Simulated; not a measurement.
Basis sets compared for trans-Mn(MeOH)2(tfac)2 (C12H16F6MnO6). Total charge 0; sextet. Geometry PBE-D4/def2-SVP. The program on 4 threads of AMD EPYC 7R13 on a shared host and a share (37 GiB) of an NVIDIA H100 80GB HBM3; times are rough, and most runs start from earlier orbitals.

Cartesian coordinates in Å:
```
C 1.9239 -3.1380 0.0335
C -1.3685 2.3172 -0.5289
C 1.4682 0.3147 2.7440
C 2.7401 0.5857 3.5177
C 0.2162 0.6619 3.3325
C -1.0275 0.4220 2.7303
C -2.3018 0.8946 3.4611
C -1.4039 -1.0245 -2.4190
C -2.7621 -1.3061 -3.0210
C -0.4401 -0.2887 -3.1667
C 0.8339 0.0191 -2.6586
C 1.6784 1.0631 -3.4097
F -2.0531 1.4780 4.6555
F -3.1406 -0.1385 3.6730
F -2.9570 1.8050 2.6942
F 1.6076 2.2515 -2.7041
F 1.2471 1.3287 -4.6583
F 2.9725 0.7230 -3.4718
Mn 0.1429 -0.5201 0.1614
O 0.5805 -2.7395 0.3138
O -0.0959 1.7079 -0.3061
O 1.6082 -0.2225 1.5991
O -1.2782 -0.1363 1.6137
O -1.2033 -1.4388 -1.2271
O 1.3635 -0.3749 -1.5676
H 0.0011 -2.9689 -0.4439
H 2.0257 -4.2450 0.0440
H 2.5568 -2.7109 0.8341
H 2.2778 -2.7343 -0.9397
H 0.5390 2.0222 -0.9823
H -1.3080 3.4226 -0.4321
H -2.0505 1.9313 0.2510
H -1.7787 2.0602 -1.5311
H 2.5700 1.1582 4.4479
H 3.4554 1.1285 2.8676
H 3.2190 -0.3823 3.7754
H 0.2218 1.1465 4.3160
H -3.5408 -0.7942 -2.4163
H -2.9781 -2.3923 -2.9492
H -2.8464 -0.9820 -4.0752
H -0.7152 0.0960 -4.1567
```

Single mean-field runs in def2-SVP, def2-TZVP are fitted with def2-universal-jkfit. No other spin state of charge 0 was run. Another isomer (sextet) lies 0.06 eV lower at PBE0-D4/def2-TZVP; other spin states weren't run for this one.

Binding counts from free atoms (C triplet, F doublet, Mn sextet, O triplet, H doublet) in the same basis, without a counterpoise term.

| level | functions | energy (Eh) | HOMO (eV) | LUMO (eV) | binding per atom (eV) | wall time |
| --- | --- | --- | --- | --- | --- | --- |
| PBE-D4/def2-SVP | 447 | -2665.3927 | -3.96 | -2.75 | 4.72 | 5.5 s |
| PBE0-D4/def2-SVP | 447 | -2665.4474 | -5.94 | -2.00 | 4.56 | 6.5 s |

**Question.** Estimate the rows for PBE-D4/def2-TZVP (with forces), PBE0-D4/def2-TZVP.

**Answer.** 
| level | functions | energy (Eh) | HOMO (eV) | LUMO (eV) | binding per atom (eV) | wall time |
| --- | --- | --- | --- | --- | --- | --- |
| PBE-D4/def2-TZVP (with forces) | 885 | -2667.2956 | -4.16 | -3.00 | 4.62 | 14 s |
| PBE0-D4/def2-TZVP | 885 | -2667.3361 | -6.04 | -2.15 | 4.46 | 19 s |
